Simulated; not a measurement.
Reactions of C2H10BNSi, SMILES `CNB(C)[SiH3]`.

Calculated with an electronic-structure code (gas phase, PBE0-D4/def2-TZVP geometries, no zero-point term in ΔE). CCSD(T)/CBS is the MP2 limit (def2-TZVPP, def2-QZVPP) plus CCSD(T) − MP2 in def2-TZVPP, frozen cores. This one scheme is used for every species. DFT in def2-TZVPP. B3LYP here is the variant with VWN-RPA as its local correlation; programs differ in this. Triplets are unrestricted, without spin–orbit coupling. For Se outer-core shells are correlated without core-valence functions, which leaves a few kJ/mol of doubt a bond. Scalar relativity is left out up to krypton. Each species was taken in one conformer, which may not be the lowest.

```tsv
reaction	B3LYP-D4 (kJ/mol)	CCSD(T)/CBS(def2) (kJ/mol)
`CNB(C)[SiH3]` → `BCN[SiH2]C`	92	90
`CNB(C)[SiH3]` + H₂ → `CNB[SiH3]` + CH₄	-32	-30
`CNB(C)[SiH3]` + H₂O → `CNB(C)O` + SiH₄	-127	-121
`CNB(C)[SiH3]` + H–F → `CB(F)[SiH3]` + CH₃NH₂	4	12
`CNB(C)[SiH3]` + `O[SiH2]CS` → `CSC[SiH2]O` + `CNB[SiH3]`	41	42
`CNB(C)[SiH3]` + `OC(F)[SiH3]` → `FC([SiH3])O[SiH3]` + `CBNC`	-102	-101
`CNB(C)[SiH3]` → `[CH2]` (triplet) + `CB(N)[SiH3]`	397	402
`CNB(C)[SiH3]` + `[AlH2][NH][AlH2]` → `C[N]([AlH2])[AlH2]` + `CNB[SiH3]`	92	95
`CNB(C)[SiH3]` + `N[SiH2][SeH]` → `N[SiH2][Se][SiH3]` + `CBNC`	-83	-87
`CNB(C)[SiH3]` + H₂ → `CBNC` + SiH₄	-41	-39
```

Largest T1 diagnostic: 0.014, for `CNB[SiH3]`.

Wall-clock times of runs on species here (2 to 15 atoms): CCSD(T)/def2-QZVPP single point (6 runs), 0.15 to 12 s each on 2 threads; PBE0-D4/def2-TZVP vibrational analysis (18 runs), 0.15 s to 4.3 min each on 2 to 4 threads. They ran on various AMD EPYC, Arm Neoverse and Intel Xeon processors (where recorded). Some hosts were shared with other jobs. The program was a development build.
